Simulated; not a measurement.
Values are calculated unless marked as measured or tabulated.
All-electron atom: Cf82+ in [Ne] 3s2 3p4. Code: a radial shooting solver on a logarithmic mesh with Libxc functionals. Model: non-relativistic Kohn-Sham, LDA (Slater exchange, Perdew-Wang correlation), spin-unpolarised, spherical densities, point nucleus; relativity is left out, which matters for an element this heavy.

Normalised radial functions P(r) = r R(r), r in bohr:

r              1s       4s
0.0005785  1.0542   0.1184
0.0008225  1.4635   0.1643
0.00117    2.0114   0.2256
0.001663   2.7251   0.3049
0.002365   3.6176   0.4030
0.003362   4.6652   0.5148
0.004781   5.7737   0.6242
0.006798   6.7402   0.6954
0.009666   7.2425   0.6661
0.01374    6.9187   0.4526
0.01954    5.5943  -0.0071
0.02779    3.5716  -0.6423
0.03951    1.6317  -1.1005
0.05618    0.4641  -0.7839
0.07989    0.0674   0.5087
0.1136     0.0038   1.5457
0.1615     0.0001   0.3935
0.2297     0.0000  -1.9530
0.3292     0.0000  -2.0191
0.4681     0.0000  -0.5790
0.6656     0.0000  -0.0408

1s: eigenvalue -122077 eV, 0 radial nodes, <r> = 0.0154 bohr, 90 % of the charge inside 0.0274 bohr. 4s (empty): eigenvalue -6212.5 eV, 3 radial nodes at r = 0.0195, 0.0709, 0.171 bohr, <r> = 0.271 bohr, 90 % of the charge inside 0.380 bohr.

Run time: the run behind this took 0.05 s on one thread (processor not recorded).
